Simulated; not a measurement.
# Ligand exchange: C3H10SeSi + C3H4O2 → C2H8SeSi + C4H6O2

Species: C3H10SeSi `CC[Se][SiH2]C`, singlet; C3H4O2 (malondialdehyde) `O=CCC=O`, singlet; C2H8SeSi `CC[Se][SiH3]`, singlet; C4H6O2 (acetoacetaldehyde) `CC(=O)CC=O`, singlet. The partners trade CH3 for H: Si–CH3 and C–H bonds give way to Si–H and C–CH3.

Shapes, held fixed at every level: PBE0-D4/def2-TZVP. Flexible molecules stand in one conformer, not always the lowest. Programs: an electronic-structure code. Electronic energies: no zero-point or thermal term.

Estimate ΔE of this reaction.

The highest level, CCSD(T)/def2-TZVPP, gives ΔE = +10.3 kJ/mol; the levels span +3.2 to +12.3. The column of differences is taken from that level and isn't an error. No measured value is set beside it here. Relativity is left out for Se unless named. Correlated rows may include outer-core shells of Se, which these sets cover unevenly.

```json
{"level": "HF/def2-TZVPP", "kind": "Hartree–Fock", "ΔE (kJ/mol)": "+3.2", "less CCSD(T)/def2-TZVPP": "-7.1"}
{"level": "PBE-D4/def2-TZVPP", "kind": "GGA", "ΔE (kJ/mol)": "+10.6", "less CCSD(T)/def2-TZVPP": "+0.3"}
{"level": "PBE0-D4/def2-TZVPP", "kind": "global hybrid", "ΔE (kJ/mol)": "+9.8", "less CCSD(T)/def2-TZVPP": "-0.5"}
{"level": "wB97M-V/def2-TZVPP", "kind": "range-separated hybrid", "ΔE (kJ/mol)": "+10.9", "less CCSD(T)/def2-TZVPP": "+0.6"}
{"level": "wB97X-V/def2-TZVPP", "kind": "range-separated hybrid", "ΔE (kJ/mol)": "+8.0", "less CCSD(T)/def2-TZVPP": "-2.3"}
{"level": "MP2/def2-TZVPP", "kind": "perturbation theory", "ΔE (kJ/mol)": "+12.3", "less CCSD(T)/def2-TZVPP": "+2.0"}
{"level": "CCSD/def2-TZVPP", "kind": "coupled cluster or CI", "ΔE (kJ/mol)": "+9.9", "less CCSD(T)/def2-TZVPP": "-0.4"}
{"level": "CCSD(T)/def2-TZVPP", "kind": "coupled cluster or CI", "ΔE (kJ/mol)": "+10.3", "less CCSD(T)/def2-TZVPP": "0.0"}
```

Run times: 23 timed runs behind this (inputs of 9 to 15 atoms) took 1.7 s to 5.7 min of wall time each (median 11 s), on 2 to 4 threads of various AMD EPYC, Arm Neoverse and Intel Xeon processors (where recorded), plus one NVIDIA H100 GPU for 5 of the runs. Some hosts and some GPUs were shared with other jobs. The program was a development build.
